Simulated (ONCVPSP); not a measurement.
**Cr: excitation energies, all-electron against ONCV**

chromium (Cr), optimised norm-conserving Vanderbilt (ONCV), made with ONCVPSP 4.0.1 (LDA (Perdew-Wang 92), scalar-relativistic). Core [Ne], reference 3s2 3p6 3d5 4s1. Waves: 3s+4s: rc 1.75 bohr, ncon 3, nbas 7, qcut 6 1/bohr, 3 projectors, debl 0.5 Ha; 3p: rc 1.10 bohr, ncon 4, nbas 8, qcut 15.5 1/bohr, 2 projectors, debl 1.4 Ha; 3d: rc 1.85 bohr, ncon 4, nbas 9, qcut 7.9 1/bohr, 2 projectors, debl 1.6 Ha. Local part: polynomial inside 0.85 bohr (lpopt 5, dvloc0 4 Ha). Core correction: Teter function fitted to the true core (icmod 2), fcfact 0.7.

In the p channel the program set the typed energies aside and used -1.667, 0.250 Ha.

Energies are relative to the spin-unpolarised reference configuration 3s2 3p6 3d5 4s1; without spin polarisation the order of configurations can differ from experiment. Not all tests gave a result: 1 of 4 tests not solved or not reliable.

| valence configuration | charge | ΔE all-electron (eV) | error AE − PS (meV) |
| --- | --- | --- | --- |
| 3s2 3p6 3d5 4s0 | +1 | 7.133 | +5.2 |
| 3s2 3p6 3d4 4s0 | +2 | 23.476 | +10 |
| 3s2 3p6 3d5 4s0.5 | +0.5 | 2.815 | +1.2 |

Run time: the ONCVPSP run behind this needed 5.3 s on one thread (processor not recorded).
